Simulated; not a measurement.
Neutral radium inside a hard spherical wall (all orbitals vanish at R), configuration held at [Rn] 7s2 and not refilled when levels cross. All-electron calculation, scalar-relativistic Kohn-Sham, LDA (Slater exchange, VWN5 correlation), spin-unpolarised, spherical densities, finite nucleus; Fermi nuclear charge, rms radius 5.7211 fm. Program: a radial shooting solver on a logarithmic mesh with Libxc functionals. Eigenvalues in eV, with the zero of energy where the potential of the charges vanishes at infinity; a dash marks a level that is unbound or too diffuse for the functional's potential to be trusted. A positive occupied level is held by the wall or, in an anion where self-interaction has pushed it up, behind a barrier. The pressure on the wall is -dE/dV.

R (bohr)  E (hartree)  kinetic (hartree)    e(5d)    e(6s)    e(6p)   e(7s)  e(6d, empty)  e(7p, empty)  pressure (GPa)
free      -24950.2497          28804.451  -69.283  -35.149  -16.716  -3.417        -1.437        -1.058               0
20        -24950.2497          28804.451  -69.283  -35.149  -16.716  -3.417        -1.436        -1.057        < 0.0001
15        -24950.2497          28804.452  -69.277  -35.143  -16.711  -3.413        -1.430        -1.026        0.000488
10        -24950.2444          28804.496  -69.003  -34.875  -16.453  -3.186        -1.170        -0.437           0.111
8         -24950.2190          28804.649  -68.314  -34.213  -15.826  -2.476        -0.495         0.974           0.978
6         -24950.0686          28805.350  -66.332  -32.380  -14.135   0.485         1.737         6.105            10.9
5         -24949.7660          28806.669  -63.817  -30.203  -12.122   5.302         4.813        13.605            47.5
3.5       -24947.2905          28816.680  -51.715  -20.319   -1.540  34.673        21.391        52.836             788
3         -24944.0698          28828.518  -41.988  -11.504    9.342  65.082        38.022        89.936            2500
2         -24912.6785          28933.689    8.033   56.790   96.916  275.55        157.06        329.25           47000
1.5       -24826.1579          29195.634   98.363   231.75   305.30  690.03        399.82        777.98          346000

Timing: 11 timed runs behind this took 0.14 to 0.16 s of wall time each (median 0.15 s), on one thread (processor not recorded).
